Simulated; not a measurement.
A set of 12 reactions (ligand exchange), with CCSD(T)/CBS values in kJ/mol:

```
                                                                      reaction      ΔE
                          `C[SiH](O)[SiH2]O` + HCl → `C[SiH](O)Cl` + `O[SiH3]`  -128.0
                                    `C=C(C)B(C)F` + CH₃OH → `COB(C)F` + `C=CC`  -125.2
           `O/[C]([AlH2])=C\Cl` + `CC(=N)O` → `C/C(O)=[N]\[AlH2]` + `O/C=C\Cl`   -76.0
               `C=C([SiH3])Br` + `OB1N[SiH2]1` → `[SiH3]OB1N[SiH2]1` + `C=CBr`   -90.6
    `[BH2][Al]([CH3])[CH3]` + `C#C[SiH2]O` → `BO[SiH2]C#C` + `[CH3][AlH][CH3]`  -168.3
`C/C(Cl)=C(\F)[SiH3]` + `[CH3][Ge][OH]` → `[CH3][Ge][O][SiH3]` + `C/C(Cl)=C/F`  -101.1
                   `[NH2][In]([NH2])[SH]` + HCl → `[NH2][In]([NH2])[Cl]` + H₂S   -32.2
                        `O[SiH2][SiH](S)Cl` + HCl → `S[SiH](Cl)Cl` + `O[SiH3]`   -97.6
                                               `CBF` + `CNC` → `CBN(C)C` + H–F    -4.9
                                               `CBF` + `O=CO` → `CBOC=O` + H–F    35.2
                              `CS[CH2][SnH3]` + `CCN` → `CC[NH][SnH3]` + `CSC`    -8.1
                                   `BBN` + `C[SiH](O)F` → `BBO[SiH](C)F` + NH₃     5.3
```

Program: an electronic-structure code. Geometries: PBE0-D4/def2-TZVP. ΔE: electronic, gas phase. CCSD(T)/CBS adds triple-zeta CCSD(T) − MP2 to the extrapolated MP2 energy (def2 sets, frozen cores). This one scheme is used for every species. Double bonds are as drawn, so ΔE can hold a change between cis and trans. Functionals use def2-TZVPP. B3LYP here is the variant with VWN-RPA as its local correlation; programs differ in this. def2 core potentials past Kr. For Br, Ge, In, Sn outer-core shells are correlated without core-valence functions, which leaves a few kJ/mol of doubt a bond. Scalar relativity is left out up to krypton. One conformer a species, not always the lowest.

(1) Give the mean, mean absolute and largest difference (level minus CCSD(T)/CBS, kJ/mol) for: r2SCAN-D4, B3LYP-D4, ωB97X-V, B2PLYP, PBE, r2SCAN, HF/def2-TZVPP, MP2/def2-TZVPP, SCS-MP2/def2-TZVPP, CCSD/def2-TZVPP, CCSD(T)/def2-TZVPP, HF/def2-QZVPP, MP2/def2-QZVPP, HF/CBS(def2). (Best estimate.)

The largest T1 diagnostic in the set is 0.016, for `O=CO` (customary mark 0.02).

CCSD(T)/CBS is a level of theory with its own doubt, and the functionals carry their triple-zeta basis error, so these figures describe this set and don't rank the functionals.

## Answers

(1) Computed: 
```
             level  mean  mean absolute  largest
         r2SCAN-D4   2.2            4.1     12.3
          B3LYP-D4   0.6            4.3      9.4
           ωB97X-V   1.5            3.5     13.0
            B2PLYP  -1.3            5.8     13.5
               PBE   8.6            8.6     14.7
            r2SCAN   2.2            4.2     13.4
     HF/def2-TZVPP  -8.6           17.6     39.9
    MP2/def2-TZVPP  -2.2            3.5     -8.5
SCS-MP2/def2-TZVPP  -3.1            4.8     -9.0
   CCSD/def2-TZVPP  -0.6            2.6      7.7
CCSD(T)/def2-TZVPP   0.6            1.4      3.3
     HF/def2-QZVPP  -9.5           18.4     40.0
    MP2/def2-QZVPP  -2.8            3.6    -10.0
      HF/CBS(def2)  -9.6           18.5     40.1
```

Wall-clock times of runs on species here (2 to 15 atoms): PBE0-D4/def2-TZVPP single point (43 runs), 0.15 to 6.5 s each on 2 to 4 threads, plus one NVIDIA H100 GPU for one of the runs; r2SCAN-D4/def2-TZVPP single point (43 runs), 0.45 to 8.5 s each on 2 to 4 threads, plus one NVIDIA H100 GPU for one of the runs; wB97X-V/def2-TZVPP single point (43 runs), 0.4 to 16 s each on 2 to 4 threads, plus one NVIDIA H100 GPU for one of the runs; MP2/def2-QZVPP single point (34 runs), 4 to 44 s each on 2 to 4 threads, plus one NVIDIA H100 GPU for 3 of the runs; PBE0-D4/def2-TZVP relaxation (43 runs), 0.6 s to 2.5 min each on 2 to 4 threads, plus one NVIDIA H100 GPU for 3 of the runs; PBE0-D4/def2-TZVP vibrational analysis (34 runs), 1.2 s to 7.9 min each on 2 to 4 threads, plus one NVIDIA H100 GPU for one of the runs. They ran on various AMD EPYC, Arm Neoverse and Intel Xeon processors (where recorded). Some hosts and some GPUs were shared with other jobs. The program was a development build.
